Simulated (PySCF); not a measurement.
Someone meant to run HF/6-31G in PySCF on C₄H₁₀Zn, charge -1, doublet, at a GFN2-xTB geometry (such geometries of metal compounds can be far from the true shape) (a state made from the parent by changing its charge; the spin is typed, not shown lowest).

Input for PySCF:
```python
from pyscf import gto, scf

mol = gto.Mole()
mol.atom = '''
    Zn   -0.359302    0.195062    0.983192
    C     1.785028   -0.893492    0.439566
    C     1.507107   -2.043269   -0.518129
    H     2.390568   -1.275535    1.279980
    H     2.422102   -0.156635   -0.077104
    H     0.925813   -1.696768   -1.373880
    H     0.930212   -2.831052   -0.024541
    H     2.422242   -2.522024   -0.920435
    C    -1.546647    0.772631   -1.099106
    C    -0.584535    1.534427   -1.999254
    H    -2.478865    1.357027   -1.007834
    H    -1.829890   -0.164437   -1.606564
    H     0.343149    0.975086   -2.128296
    H    -0.327191    2.504003   -1.562648
    H    -0.984789    1.736691   -3.012891
'''
mol.basis = '6-31g'
mol.charge = -1
mol.spin = 1
mol.verbose = 5
mol.unit = 'Bohr'
mol.build()

mf = scf.UHF(mol)
mf.kernel()
```

It wrote (shortened):

```
PySCF version 2.14.0

[INPUT] verbose = 5
[INPUT] max_memory = 4000
[INPUT] num. atoms = 15
[INPUT] num. electrons = 65
[INPUT] charge = -1
[INPUT] spin (= nelec alpha-beta = 2S) = 1
[INPUT] symmetry False subgroup None
[INPUT] Mole.unit = Bohr
[INPUT] Symbol           X                Y                Z      unit          X                Y                Z       unit  Magmom
[...]
[INPUT] ---------------- BASIS SET ----------------
[INPUT] l, kappa, [nprim/nctr], expnt,             c_1 c_2 ...
[INPUT] Zn
[...]
                                12372.55          0.01335966
                                2818.351          0.06594365
                                794.5717          0.2294151
                                254.7232          0.4785453
                                87.1388           0.3537753
[...]
                                412.7149          0.03150177
                                133.678           0.1272774
                                50.38585          -0.02145928
                                20.58358          -0.6197652
                                8.50594           -0.459018
[...]
                                23.62082          0.07505253
                                10.18471          0.2533111
                                4.334082          -0.2881897
                                1.810918          -0.7267052
                                0.714841          -0.2133439
[...]
                                1.039543          0.2592793
                                0.143264          -1.115711
[...]
                                412.7149          0.03113411
                                133.678           0.1363931
                                50.38585          0.3501266
                                20.58358          0.4623179
                                8.50594           0.2004995
[...]
                                23.62082          -0.02997982
                                10.18471          0.07082411
                                4.334082          0.4046141
                                1.810918          0.4882325
                                0.714841          0.175197
[...]
                                1.039543          0.08379327
                                0.143264          0.9840547
[...]
                                9.061106          0.400298
                                2.738383          0.6896608
[...]
[INPUT] C
[...]
[...]
  4.66566768e-01  4.83595640e-01  5.07911359e-01  5.24234154e-01
  5.42204330e-01  5.72361697e-01  5.86125006e-01  6.16082737e-01
  6.30821204e-01  6.63685343e-01  6.88523293e-01  7.42621054e-01
  7.72746462e-01  7.92543627e-01  8.31721388e-01  8.38506176e-01
  8.53478235e-01  9.16284252e-01  1.01255588e+00  1.02559099e+00
  1.10602090e+00  1.11149235e+00  1.22740949e+00  1.32349614e+00
  1.45358557e+00  1.50754184e+00  1.57863231e+00  1.70595889e+00
  1.92082217e+00  2.12016186e+00  2.19377644e+00  2.23397610e+00
  2.32142436e+00  2.38450479e+00  2.61217470e+00  2.70723267e+00
  2.71151635e+00  2.93764645e+00  3.09353289e+00  3.12042712e+00
  3.18503997e+00  3.34320393e+00  3.36945807e+00  3.58879664e+00
  3.79089258e+00  5.37724513e+00  5.47546920e+00]
  beta  mo_energy =
[-3.53082079e+02 -4.41992343e+01 -3.87604370e+01 -3.87597569e+01
 -3.87577051e+01 -1.10918958e+01 -1.10916090e+01 -1.09767039e+01
 -1.09746331e+01 -5.50030064e+00 -3.71739130e+00 -3.70367384e+00
 -3.67830014e+00 -1.30896053e+00 -1.24539045e+00 -9.70305862e-01
 -9.32218205e-01 -8.97200222e-01 -8.62420407e-01 -8.05742669e-01
 -8.03224938e-01 -6.65534750e-01 -6.22174143e-01 -6.00560619e-01
 -5.84363040e-01 -5.27341271e-01 -4.75845622e-01 -4.39865103e-01
 -3.03733504e-01 -2.86798548e-01 -8.80270803e-02  1.78075266e-02
  2.79080719e-01  2.87469145e-01  3.13861173e-01  3.22700586e-01
  4.72109030e-01  4.88572802e-01  5.12481888e-01  5.33903552e-01
  5.46121954e-01  5.76748633e-01  6.07550716e-01  6.19391618e-01
  6.38833007e-01  6.69080945e-01  6.95033898e-01  7.46179440e-01
  7.74669295e-01  7.95156427e-01  8.35005737e-01  8.39964268e-01
  8.57444897e-01  9.19387066e-01  1.02619310e+00  1.02789740e+00
  1.11203315e+00  1.11846851e+00  1.23250551e+00  1.32522758e+00
  1.45595689e+00  1.51579980e+00  1.58140488e+00  1.71005242e+00
  1.92541962e+00  2.12264179e+00  2.19686816e+00  2.23694223e+00
  2.32781805e+00  2.38745110e+00  2.61513369e+00  2.70993701e+00
  2.71439782e+00  2.94104281e+00  3.09519634e+00  3.12248840e+00
  3.19013170e+00  3.34562074e+00  3.37347707e+00  3.59116356e+00
  3.79394352e+00  5.37958059e+00  5.47795989e+00]
multiplicity <S^2> = 0.75704761  2S+1 = 2.0070352
E1 = -3777.3458552339616  E2 = 1301.9501420963409  Ecoul = 1400.6701574402198  Exc = -98.72001534387891
Extra cycle  E= -1925.51545871545  delta_E= -5.28e-11  |g|= 3.23e-06  |ddm|= 6.65e-05
converged SCF energy = -1925.51545871545  <S^2> = 0.75704761  2S+1 = 2.0070352
```

**Question.** Diagnose this run.

**Answer.** unit='Bohr' was typed over coordinates in ångström. The run ends without an error, but with the wrong result: -1925.51546 Eh against -1934.61639 Eh for the correct input (9.10 Eh). Signs: nuclear repulsion 549.88 Eh in place of 290.98 Eh; <S^2> 0.76 in place of 0.77. Mend: drop the unit.
```diff
 mol.spin = 1
-mol.unit = 'Bohr'
 mol.build()
```
